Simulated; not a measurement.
The numbers below are computed, except where a source is named.
Species: Ge II. Configuration: [Ar] 3d10 4p1 5p2 (not the ground configuration). Level of theory: Dirac Kohn-Sham, XLYP, spin-unpolarised, spherical densities, point nucleus; open shells are shared between the two j in proportion to 2j + 1 (a radial shooting solver on a logarithmic mesh with Libxc functionals).

Normalised radial functions P(r) = r R(r) (large component), r in bohr:

| r | 3d5/2 | 4s1/2 | 4p1/2 |
|---|---|---|---|
| 0.002103 | 0.0000 | 0.0312 | 0.0008 |
| 0.003265 | 0.0000 | 0.0460 | 0.0017 |
| 0.005069 | 0.0001 | 0.0664 | 0.0035 |
| 0.007934 | 0.0002 | 0.0930 | 0.0076 |
| 0.01232 | 0.0007 | 0.1218 | 0.0159 |
| 0.01913 | 0.0025 | 0.1439 | 0.0329 |
| 0.02994 | 0.0087 | 0.1382 | 0.0652 |
| 0.04649 | 0.0275 | 0.0745 | 0.1170 |
| 0.07218 | 0.0805 | -0.0631 | 0.1800 |
| 0.1121 | 0.2098 | -0.2179 | 0.2097 |
| 0.1754 | 0.4711 | -0.2156 | 0.1173 |
| 0.2724 | 0.8368 | 0.0772 | -0.1288 |
| 0.4229 | 1.1254 | 0.3933 | -0.3413 |
| 0.6619 | 1.0808 | 0.1911 | -0.1926 |
| 1.028 | 0.7235 | -0.4611 | 0.3076 |
| 1.596 | 0.3186 | -0.8346 | 0.7233 |
| 2.478 | 0.0760 | -0.5541 | 0.6394 |
| 3.878 | 0.0064 | -0.1344 | 0.2399 |
| 6.022 | 0.0001 | -0.0099 | 0.0339 |
| 9.35 | 0.0000 | -0.0001 | 0.0010 |
| 14.64 | 0.0000 | 0.0000 | 0.0000 |

3d5/2: eigenvalue -52.434 eV, 0 radial nodes, <r> = 0.727 bohr, 90 % of the charge inside 1.23 bohr. 4s1/2 (empty): eigenvalue -30.296 eV, 3 radial nodes at r = 0.0605, 0.249, 0.763 bohr, <r> = 1.86 bohr, 90 % of the charge inside 2.72 bohr. 4p1/2: eigenvalue -20.245 eV, 2 radial nodes at r = 0.222, 0.801 bohr, <r> = 2.16 bohr, 90 % of the charge inside 3.22 bohr.

Timing: the calculation behind this needed 0.18 s on one thread (processor not recorded).
